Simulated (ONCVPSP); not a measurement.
# Before and after: ONCV potential for uranium (U)

```json
{"Element": "U (Z = 92)", "Generator": "ONCVPSP 4.0.1", "Type": "optimised norm-conserving Vanderbilt (ONCV)", "Functional": "PBE", "Relativity": "scalar-relativistic", "Frozen core": "[Xe] 4f14 5d10", "Valence charge": "14", "Reference configuration": "5f2 6s2 6p6 6d2 7s2", "Partial waves": "6s+7s: rc 2.65 bohr, ncon 4, nbas 7, qcut 5.1 1/bohr, 2 projectors; 6p: rc 2.80 bohr, ncon 4, nbas 8, qcut 6.2 1/bohr, 3 projectors, debl 3.2 Ha; 6d: rc 3.60 bohr, ncon 4, nbas 8, qcut 4.5 1/bohr, 2 projectors, debl 3.2 Ha; 5f: rc 1.50 bohr, ncon 4, nbas 8, qcut 9.4 1/bohr, 2 projectors, debl 2 Ha", "Local potential": "polynomial inside 1.40 bohr (lpopt 5, dvloc0 3 Ha)", "Core correction": "Teter function, fcfact 6, rcfact 1.35"}
```

Change: d: qcut 2.6.

Cutoffs: the cutoffs (Ha) at which the residual kinetic energy of the hardest occupied pseudo-wave falls to 1 and 0.1 mHa per electron; they do not see the model core or the augmentation charge, which bear on the density cutoff. Errors are all-electron minus pseudo energies relative to the spin-unpolarised reference configuration.

Question: How do hardness, ghosts and transferability respond?

Answer: The potential gets neither clearly harder nor softer (40 Ha and 59 Ha → 40 Ha and 59 Ha); both files keep a bound ghost (s); the number of tests with a reliable result goes from 4 to 3; of the 3 tests that both files solve, the error grows in 3 and shrinks in 0 by more than 15 % and 0.3 meV (median size 44.9 → 127.9 meV).

```tsv
quantity	base	changed
cutoff, loose	40 Ha	40 Ha
cutoff, tight	59 Ha	59 Ha
loose cutoff by channel	s 8.2 Ha, p 8.8 Ha, d 5.2 Ha, f 40 Ha	s 8.2 Ha, p 8.8 Ha, d 6.5 Ha, f 40 Ha
bound ghosts	s	s
GHOST(+) flags under 300 eV	p at 204.3 eV	d at 68.0 eV, d at 94.0 eV, d at 199.0 eV, p at 204.3 eV
tests with a reliable result	4 of 4	3 of 4
error for 5f3 6s2 6p6 6d1 7s1, meV [ΔE 4.55 eV]	-64	-151
error for 5f3 6s2 6p6 6d1 7s0, meV [ΔE 16.60 eV]	-45	-128
error for 5f3 6s1 6p6 6d1 7s2, meV [ΔE 50.66 eV]	-32	-41
s: phases at 2.69 bohr within 0.05 rad from the reference energy up to (Ha; the scan ends near 5)	3.7	3.7
p: phases at 2.84 bohr within 0.05 rad from the reference energy up to (Ha; the scan ends near 5)	to the end of the scan	to the end of the scan
d: phases at 3.65 bohr within 0.05 rad from the reference energy up to (Ha; the scan ends near 5)	0.7	0.0
f: phases at 1.52 bohr within 0.05 rad from the reference energy up to (Ha; the scan ends near 5)	to the end of the scan	to the end of the scan
rms error of d²Exc/dni dnj with the model core, mHa	1.69	1.71
```

 A true bound ghost makes a file unfit for plane-wave use even where its test errors are small: the radial tests pick states by their node count and pass the ghost by.

The phases are scanned on a grid, which can step over a narrow ghost, so a range of agreement may be shorter than given.

Timing: of two timed runs behind this, the shorter needed 7.2 s of wall time and the longer 7.6 s, on one thread (processor not recorded).
